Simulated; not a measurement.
Intended: BrCs (SMILES [Br][Cs]), singlet, at a GFN2-xTB geometry (such geometries of metal compounds can be far from the true shape) (core potentials on Cs), BLYP/def2-SV(P) run with an electronic-structure code.

The input:
Input:
```yaml
crystal:
  periodic: [false, false, false]
  atoms:
    - {symbol: Cs, position_ang: [-0.00000000, -0.00000000, -1.19327963]}
    - {symbol: Br, position_ang: [0.00000000, 0.00000000, 1.87515370]}
basis:
  gaussian:
  orbitals: def2-SV_P_.json
hamiltonian:
  xc: blyp
```
The basis file holds def2-SV(P) in the JSON format of the Basis Set Exchange.

The log (banner, timings and long lists left out):

```
Error: YAML parse error: error: line 7 column 11: `gaussian:` is empty; name the basis at `orbitals`, or remove the key
 --> <input>:7:11
  |
5 |     - {symbol: Br, position_ang: [0.00000000, 0.00000000, 1.87515370]}
6 | basis:
7 |   gaussian:
  |           ^ `gaussian:` is empty; name the basis at `orbitals`, or remove the key
8 |   orbitals: def2-SV_P_.json
9 | hamiltonian:
  |
```

Q: Why isn't this the intended calculation, and what should change?

A: The block under gaussian lost its indent. The program stops before any SCF cycle: `Error: YAML parse error: error: line 7 column 11: 'gaussian:' is empty; name the basis at 'orbitals', or remove the key`. Mend: indent orbitals under gaussian.
Input:
```diff
   gaussian:
-  orbitals: def2-SV_P_.json
+    orbitals: def2-SV_P_.json
 hamiltonian:
```
The mended run converges to -2594.06918 Eh.
